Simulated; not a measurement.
Ta IV, 70 electrons, occupied as [Xe] 4f14 5d2.

Method: Dirac Kohn-Sham, PBEsol, spin-unpolarised, spherical densities, point nucleus; open shells fill j = l - 1/2 first; computed with a radial shooting solver on a logarithmic mesh with Libxc functionals.

Energy parts (Ry):
| part | energy |
|---|---|
| total | -31239.0706 |
| kinetic | 35073.7310 |
| electron-nucleus | -77789.0398 |
| Hartree | 12100.0250 |
| exchange-correlation | -623.7867 |

Orbitals (lengths in bohr, moments of r in powers of bohr; <r^-3> diverges for s and p1/2; r(max) is where P^2 peaks; r(90%) holds 90 % of the orbital's charge):
| orbital | occ. | eigenvalue (Ry) | <r^2> | r(max) | r(90%) | <r^-3> |
|---|---|---|---|---|---|---|
| 1s1/2 | 2 | -4945.165 | 0.0004788 | 0.01167 | 0.0340 | - |
| 2s1/2 | 2 | -850.7834 | 0.007318 | 0.06706 | 0.122 | - |
| 2p1/2 | 2 | -813.1772 | 0.005235 | 0.04993 | 0.108 | - |
| 2p3/2 | 4 | -719.8640 | 0.006438 | 0.05666 | 0.118 | 15570 |
| 3s1/2 | 2 | -196.4496 | 0.04788 | 0.1890 | 0.300 | - |
| 3p1/2 | 2 | -179.7455 | 0.04400 | 0.1770 | 0.292 | - |
| 3p3/2 | 4 | -159.6590 | 0.05063 | 0.1909 | 0.313 | 3500 |
| 3d3/2 | 4 | -131.4624 | 0.03933 | 0.1497 | 0.285 | 604.0 |
| 3d5/2 | 6 | -127.0863 | 0.04116 | 0.1535 | 0.291 | 516.1 |
| 4s1/2 | 2 | -41.65975 | 0.2379 | 0.4294 | 0.659 | - |
| 4p1/2 | 2 | -34.77811 | 0.2459 | 0.4295 | 0.676 | - |
| 4p3/2 | 4 | -30.14696 | 0.2820 | 0.4588 | 0.724 | 807.0 |
| 4d3/2 | 4 | -18.84304 | 0.3097 | 0.4564 | 0.776 | 121.4 |
| 4d5/2 | 6 | -17.99238 | 0.3235 | 0.4658 | 0.793 | 101.6 |
| 4f5/2 | 6 | -3.94228 | 0.5066 | 0.4384 | 1.06 | 17.80 |
| 4f7/2 | 8 | -3.79629 | 0.5248 | 0.4436 | 1.08 | 16.95 |
| 5s1/2 | 2 | -7.39674 | 1.353 | 0.9887 | 1.58 | - |
| 5p1/2 | 2 | -5.39165 | 1.657 | 1.064 | 1.76 | - |
| 5p3/2 | 4 | -4.73416 | 1.940 | 1.148 | 1.91 | 112.7 |
| 5d3/2 | 2 | -2.16474 | 3.810 | 1.481 | 2.76 | 8.871 |
| 5d5/2 | 0 | -2.10416 | 4.002 | 1.520 | 2.83 | 7.311 |
| 6s1/2 | 0 | -1.97938 | 8.057 | 2.444 | 3.83 | - |
| 6p1/2 | 0 | -1.52798 | 10.86 | 2.833 | 4.46 | - |
| 6p3/2 | 0 | -1.42920 | 12.24 | 3.034 | 4.72 | 17.49 |

The highest occupied level is 5d3/2 at -29.453 eV. The density falls to 0.001 e/bohr^3 at r = 3.37 bohr. Summed over all electrons, <r^2> = 34.75 bohr^2, which gives a Langevin (diamagnetic) susceptibility term of -27.5 x 10^-6 cm^3/mol.

The run behind this took 0.22 s of wall time on one thread (processor not recorded).
